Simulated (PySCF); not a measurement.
# Optical rotation: `C[C@@H]1[C@@H]2C[C@H]1[S@](=O)C2`, C$_{6}$H$_{10}$OS

Molfile (atoms numbered from 1):
```
C6H10OS
     RDKit          3D

 18 19  0  0  0  0  0  0  0  0999 V2000
    2.1058    0.0288   -0.1787 C   0  0  0  0  0  0  0  0  0  0  0  0
    0.6521    0.4496   -0.0661 C   0  0  2  0  0  0  0  0  0  0  0  0
   -0.2282   -0.3712    0.9013 C   0  0  2  0  0  0  0  0  0  0  0  0
   -0.5115   -1.3353   -0.2629 C   0  0  0  0  0  0  0  0  0  0  0  0
   -0.2972   -0.1017   -1.1317 C   0  0  1  0  0  0  0  0  0  0  0  0
   -1.8526    0.8444   -0.7682 S   0  0  0  0  0  4  0  0  0  0  0  0
   -1.5669    2.2677   -0.9410 O   0  0  0  0  0  0  0  0  0  0  0  0
   -1.5027    0.4355    1.0277 C   0  0  0  0  0  0  0  0  0  0  0  0
    2.6439    0.3159    0.7224 H   0  0  0  0  0  0  0  0  0  0  0  0
    2.2070   -1.0452   -0.3106 H   0  0  0  0  0  0  0  0  0  0  0  0
    2.5719    0.5252   -1.0270 H   0  0  0  0  0  0  0  0  0  0  0  0
    0.5991    1.5343    0.0622 H   0  0  0  0  0  0  0  0  0  0  0  0
    0.1864   -0.7416    1.8376 H   0  0  0  0  0  0  0  0  0  0  0  0
    0.2504   -2.0985   -0.3979 H   0  0  0  0  0  0  0  0  0  0  0  0
   -1.4984   -1.7963   -0.2937 H   0  0  0  0  0  0  0  0  0  0  0  0
   -0.0443   -0.1483   -2.1849 H   0  0  0  0  0  0  0  0  0  0  0  0
   -2.3380   -0.1305    1.4345 H   0  0  0  0  0  0  0  0  0  0  0  0
   -1.3855    1.3735    1.5653 H   0  0  0  0  0  0  0  0  0  0  0  0
  1  2  1  0
  2  3  1  0
  3  4  1  0
  4  5  1  0
  5  6  1  0
  6  7  2  0
  6  8  1  1
  5  2  1  0
  8  3  1  0
  1  9  1  0
  1 10  1  0
  1 11  1  0
  2 12  1  1
  3 13  1  1
  4 14  1  0
  4 15  1  0
  5 16  1  6
  8 17  1  0
  8 18  1  0
M  END
```

Method: TDDFT LC-wPBE/def2-SVPD circular dichroism and optical rotation, one conformer, gas phase in PySCF 2.14.0. Geometry: GFN2-xTB.

Stereocentres: C2 R, C3 S, C5 R, S6 R.

(1) What is the specific rotation at 633, 589.3, 546, 436, 405, 365, 355 nm?

(2) And for the mirror image at 589.3 nm?

(3) What is the molar rotation [Φ] = [α]·M/100 of the geometry above at 589.3 nm?

Results:

(1) [α] in deg dm⁻¹ (g/mL)⁻¹:
```tsv
λ (nm)	origin-invariant length gauge	modified velocity gauge	length gauge (centre of mass)	isotropic polarisability (au)
633	+87.8	+95.8	+88.4	86.9
589.3	+104.2	+113.7	+104.9	87.1
546	+125.8	+137.2	+126.6	87.5
436	+229.0	+249.4	+230.5	88.9
405	+284.4	+309.6	+286.3	89.6
365	+395.9	+430.5	+398.5	90.7
355	+435.1	+473.0	+438.0	91.1
```

(2) -104.2 deg dm⁻¹ (g/mL)⁻¹ (origin-invariant length gauge): the same size and the opposite sign.

(3) With M = 130.21 g/mol, +135.7 deg cm² dmol⁻¹ (origin-invariant length gauge).

The first excitation lies at 6.01 eV (206 nm) with R = +8.4 × 10⁻⁴⁰ esu² cm² (velocity form).

Timing: the PySCF run behind this (18 atoms in its input) needed 2.6 min on one thread of Arm Neoverse V1, with a peak memory of 0.99 GiB. The host was shared, so the time is rough.
